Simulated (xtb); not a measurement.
xtb input (GFN1-xTB):

```bash
xtb mol.xyz --gfn 1 --sp --chrg 0 --uhf 0
```
mol.xyz:
```
2

Be    -0.00000000    -0.00000000    -1.30998949
Be     0.00000000     0.00000000     1.30998949
```

Output:

```
           -------------------------------------------------
          |                Calculation Setup                |
           -------------------------------------------------

molecular fragmentation (1/2 indicates fragments):
12
# atoms in fragment 1/2:     1     1
 fragment masses (1/2) :        9.01        9.01
CMA distance (Bohr)    :   4.951
constraining FC (au)   :  0.0500

           -------------------------------------------------
          |                 G F N 1 - x T B                 |
           -------------------------------------------------

        Reference                      10.1021/acs.jctc.7b00118
      * Hamiltonian:
        H0-scaling (s, p, d)           1.850000    2.250000    2.000000
        zeta-weighting                 0.000000
      * Dispersion:
        s8                             2.400000
        a1                             0.630000
        a2                             5.000000
        s9                             0.000000
      * Repulsion:
        kExp                           1.500000
        rExp                           1.000000
      * Coulomb:
        alpha                          2.000000
        third order                    atomic
        anisotropic                    false
      * Halogen bond correction:
        rad-scale                      1.300000
        damping                        0.440000

          ...................................................
          :                      SETUP                      :
          :.................................................:
          :  # basis functions                   8          :
          :  # atomic orbitals                   8          :
          :  # shells                            4          :
          :  # electrons                         4          :
          :  # halogen bonds                     0          :
          :  max. iterations                   250          :
          :  Hamiltonian                  GFN1-xTB          :
          :  restarted?                      false          :
          :  GBSA solvation                  false          :
          :  PC potential                    false          :
          :  electronic temp.          300.0000000     K    :
          :  accuracy                    1.0000000          :
          :  -> integral cutoff          0.2500000E+02      :
          :  -> integral neglect         0.1000000E-07      :
          :  -> SCF convergence          0.1000000E-05 Eh   :
          :  -> wf. convergence          0.2000000E-04 e    :
          :  Broyden damping             0.4000000          :
          :  net charge                          0          :
          :  unpaired electrons                  0          :
          ...................................................

 iter      E             dE          RMSdq      gap      omega  full diag
   1     -1.3924542 -0.139245E+01  0.438E+00    1.58       0.0  T
   2     -1.3924545 -0.378655E-06  0.262E+00    1.59       1.0  T
   3     -1.3924547 -0.210828E-06  0.184E-04    1.59     384.8  T
   4     -1.3924547 -0.111022E-14  0.112E-09    1.59  100000.0  T

   *** convergence criteria satisfied after 4 iterations ***

         #    Occupation            Energy/Eh            Energy/eV
      -------------------------------------------------------------
         1        2.0000           -0.3835145             -10.4360
         2        2.0000           -0.3019437              -8.2163 (HOMO)
         3                         -0.2434436              -6.6244 (LUMO)
         4                         -0.2355761              -6.4104
         5                         -0.2355761              -6.4104
         6                         -0.1721099              -4.6833
         7                         -0.1721099              -4.6833
         8                          0.0896161               2.4386
      -------------------------------------------------------------
                  HL-Gap            0.0585000 Eh            1.5919 eV
             Fermi-level           -0.2726936 Eh           -7.4204 eV

 SCC (total)                   0 d,  0 h,  0 min,  0.001 sec
 SCC setup                      ...        0 min,  0.000 sec (  7.375%)
 Dispersion                     ...        0 min,  0.000 sec (  3.196%)
 classical contributions        ...        0 min,  0.000 sec (  1.504%)
 integral evaluation            ...        0 min,  0.000 sec ( 18.338%)
 iterations                     ...        0 min,  0.000 sec ( 48.992%)
 molecular gradient             ...        0 min,  0.000 sec ( 13.591%)
 printout                       ...        0 min,  0.000 sec (  6.382%)

         :::::::::::::::::::::::::::::::::::::::::::::::::::::
         ::                     SUMMARY                     ::
         :::::::::::::::::::::::::::::::::::::::::::::::::::::
         :: total energy              -1.393041232750 Eh    ::
         :: gradient norm              0.008069610985 Eh/a0 ::
         :: HOMO-LUMO gap              1.591866451688 eV    ::
         ::.................................................::
         :: SCC energy                -1.392454747707 Eh    ::
         :: -> electrostatic           0.000153100310 Eh    ::
         :: repulsion energy           0.000243008388 Eh    ::
         :: dispersion energy         -0.000829493431 Eh    ::
         :: halogen bond corr.         0.000000000000 Eh    ::
         :: add. restraining           0.000000000000 Eh    ::
         :: total charge              -0.000000000000 e     ::
         :::::::::::::::::::::::::::::::::::::::::::::::::::::

           -------------------------------------------------
          |                Property Printout                |
           -------------------------------------------------

    * Orbital Energies and Occupations

         #    Occupation            Energy/Eh            Energy/eV
      -------------------------------------------------------------
         1        2.0000           -0.3835145             -10.4360
         2        2.0000           -0.3019437              -8.2163 (HOMO)
         3                         -0.2434436              -6.6244 (LUMO)
         4                         -0.2355761              -6.4104
         5                         -0.2355761              -6.4104
         6                         -0.1721099              -4.6833
         7                         -0.1721099              -4.6833
         8                          0.0896161               2.4386
      -------------------------------------------------------------
                  HL-Gap            0.0585000 Eh            1.5919 eV
             Fermi-level           -0.2726936 Eh           -7.4204 eV

  Mulliken/CM5 charges         n(s)   n(p)   n(d)
     1Be   -0.00000 -0.00000   1.691  0.309  0.000
     2Be    0.00000  0.00000   1.691  0.309  0.000

Wiberg/Mayer (AO) data.
largest (>0.10) Wiberg bond orders for each atom

 ---------------------------------------------------------------------------
     #   Z sym  total        # sym  WBO       # sym  WBO       # sym  WBO
 ---------------------------------------------------------------------------
     1   4 Be   0.987 --     2 Be   0.987
     2   4 Be   0.987 --     1 Be   0.987
 ---------------------------------------------------------------------------

Topologies differ in total number of bonds
Writing topology from bond orders to xtbtopo.mol

 dipole moment from electron density (au)
     X       Y       Z
   0.0000  -0.0000   0.0000  total (Debye):    0.000

           -------------------------------------------------
          | TOTAL ENERGY               -1.393041232750 Eh   |
          | GRADIENT NORM               0.008069610985 Eh/α |
          | HOMO-LUMO GAP               1.591866451688 eV   |
Note: The following floating-point exceptions are signalling: IEEE_DENORMAL
normal termination of xtb
           -------------------------------------------------

------------------------------------------------------------------------
------------------------------------------------------------------------
 total:
 SCF:
```
